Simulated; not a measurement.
Reactions of AlBrClF, SMILES `[F][Al]([Cl])[Br]`.

Computed with an electronic-structure code on PBE0-D4/def2-TZVP structures; ΔE is electronic, products minus reactants. CBS: MP2 limit from def2 TZ/QZ plus the TZ coupled-cluster correction, frozen cores. This one scheme is used for every species, atoms too. DFT in def2-TZVPP. No spin–orbit coupling; open shells (•) take unrestricted orbitals. Spin–orbit coupling would lower the free atoms: a little for Al, Cl, F; clearly for Br. Bonds to Br are less sure, by a few kJ/mol each and by 10 to 20 or more in all where they break to atoms, as the def2 sets lack core-valence functions. Scalar relativity is left out up to krypton. One conformer a species, not always the lowest.

```json
{"reaction": "`[F][Al]([Cl])[Br]` + NH₃ → `[NH2][Al]([F])[Br]` + HCl", "CCSD(T)/CBS(def2) (kJ/mol)": "?"}
{"reaction": "`[F][Al]([Cl])[Br]` + HBr → `[Cl][Al]([Br])[Br]` + H–F", "CCSD(T)/CBS(def2) (kJ/mol)": "17"}
{"reaction": "`[F][Al]([Cl])[Br]` + CH₃SH → `C[S][Al]([F])[Cl]` + HBr", "CCSD(T)/CBS(def2) (kJ/mol)": "49"}
{"reaction": "`[F][Al]([Cl])[Br]` → Al• + Br• + Cl• + F•", "CCSD(T)/CBS(def2) (kJ/mol)": "1418"}
{"reaction": "`[F][Al]([Cl])[Br]` → `[Cl][Al][Br]`• + F•", "CCSD(T)/CBS(def2) (kJ/mol)": "657"}
{"reaction": "`[F][Al]([Cl])[Br]` → `[F][Al][Br]`• + Cl•", "CCSD(T)/CBS(def2) (kJ/mol)": "495"}
{"reaction": "`[F][Al]([Cl])[Br]` + H₂ → `[F][AlH][Br]` + HCl", "CCSD(T)/CBS(def2) (kJ/mol)": "?"}
{"reaction": "`[F][Al]([Cl])[Br]` + H₂S → `[SH][Al]([Cl])[Br]` + H–F", "CCSD(T)/CBS(def2) (kJ/mol)": "60"}
{"reaction": "`[F][Al]([Cl])[Br]` + H–F → `[F][Al]([F])[Cl]` + HBr", "CCSD(T)/CBS(def2) (kJ/mol)": "?"}
{"reaction": "`[F][Al]([Cl])[Br]` + NH₃ → `[NH2][Al]([Cl])[Br]` + H–F", "CCSD(T)/CBS(def2) (kJ/mol)": "79"}
```

(1) Fill in the missing values. (Best estimate.)

Largest T1 diagnostic: 0.018, for Al•.

Answers

(1) The calculation gave: `[F][Al]([Cl])[Br]` + NH₃ → `[NH2][Al]([F])[Br]` + HCl: +60.7 kJ/mol; `[F][Al]([Cl])[Br]` + H₂ → `[F][AlH][Br]` + HCl: +134.1 kJ/mol; `[F][Al]([Cl])[Br]` + H–F → `[F][Al]([F])[Cl]` + HBr: -18.3 kJ/mol.

Wall-clock times of runs on species here (2 to 8 atoms): PBE0-D4/def2-TZVPP single point (17 runs), 0.05 to 15 s each on 2 to 4 threads; CCSD(T)/def2-TZVPP single point (17 runs), 0.1 s to 1.7 min each on 2 to 4 threads, plus one NVIDIA H100 GPU for one of the runs; PBE0-D4/def2-TZVP relaxation (17 runs), 0.15 s to 4.9 min each on 2 to 4 threads; PBE0-D4/def2-TZVP vibrational analysis (17 runs), 0.15 s to 5 min each on 2 to 4 threads. They ran on various AMD EPYC, Arm Neoverse and Intel Xeon processors (where recorded). Some hosts and some GPUs were shared with other jobs. The program was a development build.
